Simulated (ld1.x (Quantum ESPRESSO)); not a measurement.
# americium (Am): TM pseudisation with LDA (PZ), scalar-relativistic reference atom.

ld1.x (Quantum ESPRESSO) 7.5 was run on this input:

```
&input
   title='Am', zed=95., rel=1, dft='PZ', iswitch=3,
   config='[Rn] 5f6 6d1 7s2 7p0',
   nld=3, rlderiv=4.55, eminld=-2.0, emaxld=5.0, deld=0.02
 /
 &inputp
   pseudotype=2, tm=.true., lloc=0,
   nlcc=.false.,
   file_pseudopw='Am.UPF', file_wfcaegen='ae.wfc', file_wfcncgen='nc.wfc', file_beta='beta', file_chi='chi'
 /
3
7P  2  1   0.00   0.00  4.20  4.20  0.0
6D  3  2   1.00   0.00  3.45  3.45  0.0
7S  1  0   2.00   0.00  3.50  3.50  0.0
 &test
   configts(1)='6d1 7s2 7p0'
 /
```

Command:

```bash
ld1.x < Am.in > Am.out
```

Output (shortened: banner, matrices, multipoles, cross overlaps and the repeated all-electron block are left out):

```
Program LD1 v.7.5
     --------------------------- All-electron run ----------------------------

     Am
     scalar relativistic calculation

     atomic number is 95.00
     dft =PZ   lsd =0 sic =0 latt =0  beta=0.20 tr2=1.0E-14
     Exchange-correlation= PZ
                           (   1   1   0   0   0   0   0)
     mesh =1293 r(mesh) =  99.09937 a.u. xmin = -7.00 dx = 0.01250
     1 Ry =  13.60569312 eV, c = 137.03599908

     n l     nl                  e(Ry)          e(Ha)          e(eV)
     1 0     1S 1( 2.00)     -9229.4705     -4614.7353   -125573.3435
     2 0     2S 1( 2.00)     -1747.3965      -873.6983    -23774.5412
     2 1     2P 1( 6.00)     -1433.8432      -716.9216    -19508.4305
     3 0     3S 1( 2.00)      -445.9160      -222.9580     -6066.9968
     3 1     3P 1( 6.00)      -359.6351      -179.8175     -4893.0841
     4 0     4S 1( 2.00)      -115.8862       -57.9431     -1576.7125
     4 1     4P 1( 6.00)       -87.7591       -43.8795     -1194.0229
     3 2     3D 1(10.00)      -288.7599      -144.3800     -3928.7788
     5 0     5S 1( 2.00)       -26.3191       -13.1596      -358.0901
     5 1     5P 1( 6.00)       -17.4485        -8.7242      -237.3983
     4 2     4D 1(10.00)       -60.8492       -30.4246      -827.8961
     6 0     6S 1( 2.00)        -3.9876        -1.9938       -54.2546
     5 2     5D 1(10.00)        -8.5004        -4.2502      -115.6539
     4 3     4F 1(14.00)       -32.7721       -16.3860      -445.8868
     6 1     6P 1( 6.00)        -1.8726        -0.9363       -25.4779
     5 3     5F 1( 6.00)        -0.4497        -0.2249        -6.1190
     6 2     6D 1( 1.00)        -0.1668        -0.0834        -2.2689
     7 0     7S 1( 2.00)        -0.3404        -0.1702        -4.6314
     7 1     7P 1( 0.00)        -0.0876        -0.0438        -1.1916

     final scf error:  5.6E-15 reached in  36 iterations

     Etot =  -60750.797068 Ry,  -30375.398534 Ha, -826556.701888 eV

     Ekin =   72583.013251 Ry,   36291.506626 Ha,  987542.204235 eV
     Encl = -154847.549340 Ry,  -77423.774670 Ha,-2106808.237161 eV
     Eh   =   22484.686352 Ry,   11242.343176 Ha,  305919.742466 eV
     Exc  =    -970.947331 Ry,    -485.473666 Ha,  -13210.411428 eV

     normalization and overlap integrals

     s(1S/1S) =  1.000000  <r> =   0.0130  <r2> =    0.0002  r(max) =   0.0076
     s(2S/2S) =  1.000000  <r> =   0.0545  <r2> =    0.0035  r(max) =   0.0460
     s(2P/2P) =  1.000000  <r> =   0.0513  <r2> =    0.0032  r(max) =   0.0396
     s(3S/3S) =  1.000000  <r> =   0.1409  <r2> =    0.0227  r(max) =   0.1298
     s(3P/3P) =  1.000000  <r> =   0.1459  <r2> =    0.0247  r(max) =   0.1331
     s(4S/4S) =  1.000000  <r> =   0.3040  <r2> =    0.1042  r(max) =   0.2890
     s(4P/4P) =  1.000000  <r> =   0.3291  <r2> =    0.1229  r(max) =   0.3115
     s(3D/3D) =  1.000000  <r> =   0.1329  <r2> =    0.0206  r(max) =   0.1090
     s(5S/5S) =  1.000000  <r> =   0.6251  <r2> =    0.4367  r(max) =   0.5967
     s(5P/5P) =  1.000000  <r> =   0.7058  <r2> =    0.5591  r(max) =   0.6677
     s(4D/4D) =  1.000000  <r> =   0.3407  <r2> =    0.1335  r(max) =   0.3154
     s(6S/6S) =  1.000000  <r> =   1.3711  <r2> =    2.1006  r(max) =   1.2632
     s(5D/5D) =  1.000000  <r> =   0.8223  <r2> =    0.7677  r(max) =   0.7472
     s(4F/4F) =  1.000000  <r> =   0.3339  <r2> =    0.1300  r(max) =   0.2715
     s(6P/6P) =  1.000000  <r> =   1.7134  <r2> =    3.3106  r(max) =   1.5047
     s(5F/5F) =  1.000000  <r> =   1.2828  <r2> =    2.0469  r(max) =   0.9475
     s(6D/6D) =  1.000000  <r> =   3.1818  <r2> =   12.2938  r(max) =   2.3016
     s(7S/7S) =  1.000000  <r> =   3.8457  <r2> =   16.7528  r(max) =   3.2662
     s(7P/7P) =  1.000000  <r> =   5.8555  <r2> =   39.4467  r(max) =   4.8120

     ------------------------ End of All-electron run ------------------------

     --------------------- Generating NC pseudopotential ---------------------

      Generating local pot.: lloc=0, matching radius rcloc =   3.5000

      Wfc   7P  rcut= 4.247  Using Troullier-Martins method

      Wfc   6D  rcut= 3.477  Using Troullier-Martins method

     ------------------- End of pseudopotential generation -------------------

     Computing logarithmic derivative in   4.54893
     Computing logarithmic derivative in   4.54893
     Computing the partial wave expansion
       no projector for channel:   0
     R is outside the sphere for l=    1 j= 0.00
     R is outside the sphere for l=    2 j= 0.00

     ---------------------- Testing the pseudopotential ----------------------

     Am
     scalar relativistic calculation

     atomic number is 95.00   valence charge is  3.00
     dft =PZ   lsd =0 sic =0 latt =0  beta=0.20 tr2=1.0E-14
     mesh =1293 r(mesh) =  99.09937 xmin = -7.00 dx = 0.01250

     n l     nl             e AE (Ry)        e PS (Ry)    De AE-PS (Ry)
     3 2     6D   1( 1.00)       -0.16676       -0.16676        0.00000
     1 0     7S   1( 2.00)       -0.34040       -0.34041        0.00000
     2 1     7P   1( 0.00)       -0.08758       -0.08758       -0.00000

     eps = 5.9E-15  iter =  7

     Etot =  -60750.797068 Ry,  -30375.398534 Ha, -826556.701888 eV
     Etotps =    -2.800276 Ry,      -1.400138 Ha,     -38.099702 eV

     Ekin =       1.703515 Ry,       0.851758 Ha,      23.177508 eV
     Encl =      -4.707772 Ry,      -2.353886 Ha,     -64.052495 eV
     Ehrt =       2.234245 Ry,       1.117123 Ha,      30.398455 eV
     Ecxc =      -0.937510 Ry,      -0.468755 Ha,     -12.755477 eV
     Epseu=      -1.092755 Ry,      -0.546378 Ha,     -14.867693 eV

     ---------------------- End of pseudopotential test ----------------------
```

Generation and configuration tests took about 2.4 s on one core of a shared server CPU.

Transferability test of the new file with ld1.x, input:

```
&input
   title='Am', zed=95., rel=1, dft='PZ', iswitch=2,
   config='[Rn] 5f6 6d1 7s2 7p0'
 /
 &test
   file_pseudo='Am.UPF', nconf=8,
   configts(1)='6d1 7s2 7p0',
   configts(2)='6d1 7s1 7p0',
   configts(3)='6d1 7s0 7p0',
   configts(4)='6d1 7s1.5 7p0',
   configts(5)='6d1 7s0 7p2',
   configts(6)='6d1.5 7s1.5 7p0',
   configts(7)='6d2 7s0 7p0',
   configts(8)='6d2 7s1 7p0'
 /
```

```bash
ld1.x < Am.test.in > Am.test.out
```

Pseudopotential blocks of its output, shortened (energy terms left out):

```
     ---------------------- Testing the pseudopotential ----------------------

     n l     nl             e AE (Ry)        e PS (Ry)    De AE-PS (Ry)
     3 2     6D   1( 1.00)       -0.16676       -0.16676        0.00000
     1 0     7S   1( 2.00)       -0.34040       -0.34041        0.00000
     2 1     7P   1( 0.00)       -0.08758       -0.08758       -0.00000

     eps = 5.3E-15  iter =  7

     Etot =  -60750.797068 Ry,  -30375.398534 Ha, -826556.701887 eV
     Etotps =    -2.800276 Ry,      -1.400138 Ha,     -38.099702 eV

     ---------------------- End of pseudopotential test ----------------------

          ---------------------- Testing the pseudopotential ----------------------

     n l     nl             e AE (Ry)        e PS (Ry)    De AE-PS (Ry)
     3 2     6D   1( 1.00)       -0.59716       -0.59633       -0.00083
     1 0     7S   1( 1.00)       -0.73783       -0.73400       -0.00383
     2 1     7P   1( 0.00)       -0.41147       -0.40954       -0.00193

     eps = 2.6E-15  iter =  9

     Etot =  -60750.262485 Ry,  -30375.131242 Ha, -826549.428511 eV
     Etotps =    -2.266864 Ry,      -1.133432 Ha,     -30.842259 eV
     dEtot_ae =       0.534583 Ry
     dEtot_ps =       0.533412 Ry,   Delta E=       0.001171 Ry

     ---------------------- End of pseudopotential test ----------------------

          ---------------------- Testing the pseudopotential ----------------------

     n l     nl             e AE (Ry)        e PS (Ry)    De AE-PS (Ry)
     3 2     6D   1( 1.00)       -1.08330       -1.07103       -0.01228  !
     1 0     7S   1( 0.00)       -1.17011       -1.14895       -0.02116  !
     2 1     7P   1( 0.00)       -0.76936       -0.75652       -0.01284  !

     eps = 1.0E-15  iter =  5

     Etot =  -60749.310406 Ry,  -30374.655203 Ha, -826536.474823 eV
     Etotps =    -1.324413 Ry,      -0.662207 Ha,     -18.019562 eV
     dEtot_ae =       1.486662 Ry
     dEtot_ps =       1.475863 Ry,   Delta E=       0.010799 Ry

     ---------------------- End of pseudopotential test ----------------------

          ---------------------- Testing the pseudopotential ----------------------

     n l     nl             e AE (Ry)        e PS (Ry)    De AE-PS (Ry)
     3 2     6D   1( 1.00)       -0.37320       -0.37329        0.00010
     1 0     7S   1( 1.50)       -0.53280       -0.53152       -0.00128
     2 1     7P   1( 0.00)       -0.24246       -0.24184       -0.00062

     eps = 4.3E-15  iter =  9

     Etot =  -60750.579509 Ry,  -30375.289754 Ha, -826553.741837 eV
     Etotps =    -2.582871 Ry,      -1.291436 Ha,     -35.141756 eV
     dEtot_ae =       0.217560 Ry
     dEtot_ps =       0.217405 Ry,   Delta E=       0.000155 Ry

     ---------------------- End of pseudopotential test ----------------------

          ---------------------- Testing the pseudopotential ----------------------

     n l     nl             e AE (Ry)        e PS (Ry)    De AE-PS (Ry)
     3 2     6D   1( 1.00)       -0.33189       -0.32946       -0.00243
     1 0     7S   1( 0.00)       -0.47225       -0.46783       -0.00442
     2 1     7P   1( 2.00)       -0.17920       -0.17838       -0.00082

     eps = 9.3E-15  iter =  9

     Etot =  -60750.252399 Ry,  -30375.126199 Ha, -826549.291285 eV
     Etotps =    -2.258184 Ry,      -1.129092 Ha,     -30.724154 eV
     dEtot_ae =       0.544669 Ry
     dEtot_ps =       0.542093 Ry,   Delta E=       0.002576 Ry

     ---------------------- End of pseudopotential test ----------------------

          ---------------------- Testing the pseudopotential ----------------------

     n l     nl             e AE (Ry)        e PS (Ry)    De AE-PS (Ry)
     3 2     6D   1( 1.50)       -0.15070       -0.15147        0.00077
     1 0     7S   1( 1.50)       -0.32996       -0.32845       -0.00151
     2 1     7P   1( 0.00)       -0.08458       -0.08393       -0.00064

     eps = 6.7E-15  iter =  8

     Etot =  -60750.708914 Ry,  -30375.354457 Ha, -826555.502486 eV
     Etotps =    -2.712634 Ry,      -1.356317 Ha,     -36.907266 eV
     dEtot_ae =       0.088154 Ry
     dEtot_ps =       0.087642 Ry,   Delta E=       0.000512 Ry

     ---------------------- End of pseudopotential test ----------------------

          ---------------------- Testing the pseudopotential ----------------------

     n l     nl             e AE (Ry)        e PS (Ry)    De AE-PS (Ry)
     3 2     6D   1( 2.00)       -0.54035       -0.53960       -0.00075
     1 0     7S   1( 0.00)       -0.69641       -0.68666       -0.00974  !
     2 1     7P   1( 0.00)       -0.38478       -0.37871       -0.00607  !

     eps = 6.9E-15  iter =  8

     Etot =  -60750.114042 Ry,  -30375.057021 Ha, -826547.408844 eV
     Etotps =    -2.124738 Ry,      -1.062369 Ha,     -28.908539 eV
     dEtot_ae =       0.683026 Ry
     dEtot_ps =       0.675538 Ry,   Delta E=       0.007488 Ry

     ---------------------- End of pseudopotential test ----------------------

          ---------------------- Testing the pseudopotential ----------------------

     n l     nl             e AE (Ry)        e PS (Ry)    De AE-PS (Ry)
     3 2     6D   1( 2.00)       -0.13750       -0.13774        0.00024
     1 0     7S   1( 1.00)       -0.32143       -0.31811       -0.00332
     2 1     7P   1( 0.00)       -0.08282       -0.08152       -0.00130

     eps = 1.3E-15  iter = 10

     Etot =  -60750.618190 Ry,  -30375.309095 Ha, -826554.268132 eV
     Etotps =    -2.623289 Ry,      -1.311644 Ha,     -35.691665 eV
     dEtot_ae =       0.178878 Ry
     dEtot_ps =       0.176987 Ry,   Delta E=       0.001890 Ry

     ---------------------- End of pseudopotential test ----------------------
```
